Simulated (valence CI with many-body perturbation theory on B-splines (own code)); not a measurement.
**E1 line list for Fm XCV**

Level of theory: valence CI with perturbative core correlation (CI+MBPT): four valence electrons over a frozen Dirac-Fock core [He], radial functions for each j: 11 s, 11 p, 10 d, 8 f, 5 g, 2 h, with the one-electron correlation potential Σ1 (screened to all orders), the two-electron term Σ2, the three-electron term Σ3, Breit, model QED; selected single and double excitations, second order for the rest, scaled by the run's own slope (own B-spline code, finite nucleus).

The last digits are not significant, and no measured levels were compared; by estimate large intervals hold to a few tenths of a per cent, small ones and those within an open d or f shell to about a per cent. Among the levels kept, up to 1000 cm⁻¹ of a level comes from second order outside the variational space, and about a tenth of that is noise between levels of different J, which matters for small intervals.

Lines 1 to 50 of 583 in falling wavelength, among levels below 32537 eV, chosen from the strongest by gf and those to the six lowest levels. Wavelengths and rates use the calculated energies. Electric multipoles are in the length gauge with retardation, E1 and E2 with the static RPA response of the core. Weak lines are less certain than strong ones. Lines between different terms over intervals too small for the method are left out, as are lines whose strength nearly cancels. The highest levels of a list are the least certain.

Levels are named by their leading jj configuration (3d3/2^4 stands for four electrons in 3d with j = 3/2), which in mixed levels can hold well under half, so a name can repeat and another be missing. Letters in brackets count levels of one name in rising energy.

| λ vac (Å) | Upper | Lower | A (s⁻¹) | S (a.u.) |
| --- | --- | --- | --- | --- |
| 137.0 | (2s 2p1/2^2 4f7/2) J=3 | (2s 2p1/2^2 4d5/2) J=2 | 8.70e+09 | 7.73e-02 |
| 128.8 | (2s^2 2p1/2 4f7/2) J=4 | (2s^2 2p1/2 4d5/2) J=3 | 1.06e+10 | 1.01e-01 |
| 127.5 | (2s 2p1/2^2 4f7/2) J=4 | (2s 2p1/2^2 4d5/2) J=3 | 1.12e+10 | 1.03e-01 |
| 126.5 | (2s^2 2p1/2 4f7/2) J=3 | (2s^2 2p1/2 4d5/2) J=2 | 9.44e+09 | 6.60e-02 |
| 66.68 | (2s^2 2p1/2 4f5/2) J=2 | (2s^2 2p1/2 4d3/2) J=1 | 6.52e+10 | 4.77e-02 |
| 65.10 | (2s 2p1/2^2 4f5/2) J=3 | (2s 2p1/2^2 4d3/2) J=2 | 7.87e+10 | 7.50e-02 |
| 63.57 | (2s 2p1/2^2 4f5/2) J=2 | (2s 2p1/2^2 4d3/2) J=1 | 7.63e+10 | 4.84e-02 |
| 63.33 | (2s^2 2p1/2 4f5/2) J=3 | (2s^2 2p1/2 4d3/2) J=2 | 8.50e+10 | 7.46e-02 |
| 58.08 | (2s 2p1/2^2 4d5/2) J=3 | (2s 2p1/2^2 4p3/2) J=2 | 1.85e+11 | 1.25e-01 |
| 56.95 | (2s^2 2p1/2 4d5/2) J=3 | (2s^2 2p1/2 4p3/2) J=2 | 1.96e+11 | 1.25e-01 |
| 56.71 | (2s^2 2p1/2 4d5/2) J=2 | (2s^2 2p1/2 4p3/2) J=1 | 1.58e+11 | 7.10e-02 |
| 56.61 | (2s 2p1/2^2 4d5/2) J=2 | (2s 2p1/2^2 4p3/2) J=1 | 1.83e+11 | 8.18e-02 |
| 54.02 | (2s 2p1/2 2p3/2 3p1/2) J=2 [b] | (2s 2p1/2 2p3/2 3s) J=3 | 3.33e+10 | 1.30e-02 |
| 31.65 | (2s 2p1/2 2p3/2^2) J=2 [a] | (2s^2 2p3/2^2) J=2 | 5.59e+09 | 4.37e-04 |
| 28.45 | (2s 2p1/2 2p3/2^2) J=3 | (2s^2 2p3/2^2) J=2 | 2.59e+10 | 2.06e-03 |
| 26.60 | (2s 2p1/2^2 3d5/2) J=3 | (2s^2 2p1/2 3d5/2) J=2 | 1.51e+11 | 9.81e-03 |
| 26.41 | (2p1/2^2 2p3/2 3d5/2) J=4 | (2s 2p1/2 2p3/2 3d5/2) J=3 [c] | 1.54e+11 | 1.26e-02 |
| 25.73 | (2p1/2^2 2p3/2 3d5/2) J=3 | (2s 2p1/2 2p3/2 3d5/2) J=2 [d] | 1.73e+11 | 1.02e-02 |
| 25.70 | (2p1/2^2 2p3/2 3d5/2) J=1 | (2p1/2^2 2p3/2 3p3/2) J=0 | 2.73e+11 | 6.86e-03 |
| 25.27 | (2p1/2^2 2p3/2 3d5/2) J=2 | (2p1/2^2 2p3/2 3p3/2) J=2 | 1.78e+11 | 7.10e-03 |
| 25.10 | (2s 2p1/2^2 2p3/2) J=2 | (2s^2 2p1/2 2p3/2) J=2 | 3.29e+10 | 1.28e-03 |
| 24.82 | (2s^2 2p3/2 3d5/2) J=1 | (2s^2 2p3/2 3p3/2) J=0 | 3.04e+11 | 6.89e-03 |
| 24.51 | (2s 2p1/2 2p3/2 3d5/2) J=3 [d] | (2s 2p1/2 2p3/2 3p3/2) J=2 [d] | 3.32e+11 | 1.69e-02 |
| 24.51 | (2s 2p1/2 2p3/2 3p3/2) J=2 [d] | (2s^2 2p3/2 3p3/2) J=2 | 1.80e+11 | 6.53e-03 |
| 24.42 | (2s 2p1/2 2p3/2 3d5/2) J=3 [b] | (2s 2p1/2 2p3/2 3p3/2) J=3 [b] | 2.27e+11 | 1.14e-02 |
| 24.41 | (2s 2p1/2 2p3/2 3d5/2) J=1 [c] | (2s 2p1/2 2p3/2 3p3/2) J=1 [d] | 2.53e+11 | 5.45e-03 |
| 24.39 | (2s 2p1/2^2 2p3/2) J=2 | (2s^2 2p1/2 2p3/2) J=1 | 3.74e+10 | 1.34e-03 |
| 24.27 | (2s 2p1/2 2p3/2 3d5/2) J=4 [b] | (2s 2p1/2 2p3/2 3p3/2) J=3 [b] | 4.38e+11 | 2.78e-02 |
| 24.24 | (2p1/2^2 2p3/2 3d5/2) J=3 | (2p1/2^2 2p3/2 3p3/2) J=2 | 2.67e+11 | 1.32e-02 |
| 24.11 | (2s 2p1/2 2p3/2 3d5/2) J=4 [a] | (2s 2p1/2 2p3/2 3p3/2) J=3 [a] | 6.02e+11 | 3.75e-02 |
| 24.10 | (2s 2p1/2 2p3/2 3d5/2) J=2 [b] | (2s 2p1/2 2p3/2 3p3/2) J=1 [b] | 1.72e+11 | 5.95e-03 |
| 24.07 | (2s 2p1/2 2p3/2 3d5/2) J=2 [d] | (2s 2p1/2 2p3/2 3p3/2) J=1 [d] | 2.41e+11 | 8.30e-03 |
| 24.05 | (2s 2p1/2^2 3d5/2) J=3 | (2s 2p1/2^2 3p3/2) J=2 | 4.50e+11 | 2.17e-02 |
| 23.97 | (2s 2p1/2 2p3/2 3d5/2) J=5 | (2s 2p1/2 2p3/2 3p3/2) J=4 | 5.80e+11 | 4.34e-02 |
| 23.96 | (2s 2p1/2 2p3/2 3d5/2) J=1 [a] | (2s 2p1/2 2p3/2 3p3/2) J=0 [a] | 2.47e+11 | 5.02e-03 |
| 23.95 | (2s 2p1/2 2p3/2 3d5/2) J=3 [a] | (2s 2p1/2 2p3/2 3p3/2) J=2 [a] | 3.86e+11 | 1.83e-02 |
| 23.94 | (2s^2 2p3/2 3d5/2) J=3 | (2s^2 2p3/2 3p3/2) J=2 | 5.19e+11 | 2.46e-02 |
| 23.91 | (2p1/2^2 2p3/2 3d5/2) J=4 | (2p1/2^2 2p3/2 3p3/2) J=3 | 4.69e+11 | 2.85e-02 |
| 23.87 | (2s 2p1/2 2p3/2 3d5/2) J=2 [c] | (2s 2p1/2 2p3/2 3p3/2) J=1 [c] | 3.71e+11 | 1.24e-02 |
| 23.86 | (2s 2p1/2 2p3/2 3d5/2) J=1 [c] | (2s 2p1/2 2p3/2 3p3/2) J=0 [b] | 3.00e+11 | 6.02e-03 |
| 23.80 | (2s 2p1/2^2 3d5/2) J=2 | (2s 2p1/2^2 3p3/2) J=1 | 5.82e+11 | 1.93e-02 |
| 23.78 | (2s^2 2p1/2 3d5/2) J=3 | (2s^2 2p1/2 3p3/2) J=2 | 6.28e+11 | 2.92e-02 |
| 23.71 | (2s^2 2p1/2 3d5/2) J=2 | (2s^2 2p1/2 3p3/2) J=1 | 6.18e+11 | 2.03e-02 |
| 23.70 | (2p1/2^2 2p3/2 3d5/2) J=2 | (2p1/2^2 2p3/2 3p3/2) J=1 | 3.90e+11 | 1.28e-02 |
| 23.65 | (2s 2p1/2 2p3/2 3d5/2) J=4 [c] | (2s 2p1/2 2p3/2 3p3/2) J=3 [c] | 5.90e+11 | 3.47e-02 |
| 23.64 | (2s 2p1/2 2p3/2 3d5/2) J=3 [b] | (2s 2p1/2 2p3/2 3p3/2) J=2 [b] | 2.57e+11 | 1.17e-02 |
| 23.60 | (2s^2 2p3/2 3d5/2) J=4 | (2s^2 2p3/2 3p3/2) J=3 | 6.68e+11 | 3.90e-02 |
| 23.60 | (2s 2p1/2 2p3/2 3d5/2) J=3 [d] | (2s^2 2p3/2 3d5/2) J=2 | 1.81e+11 | 8.24e-03 |
| 23.57 | (2s 2p1/2 2p3/2 3d5/2) J=3 [c] | (2s 2p1/2 2p3/2 3p3/2) J=2 [c] | 6.50e+11 | 2.94e-02 |
| 23.33 | (2s 2p1/2 2p3/2 3d5/2) J=1 [b] | (2s 2p1/2 2p3/2 3p3/2) J=1 [b] | 2.55e+11 | 4.79e-03 |

Cost: the run behind this needed 94 s on one thread of AMD EPYC 7R43 (Zen 3). The host was shared with other jobs.
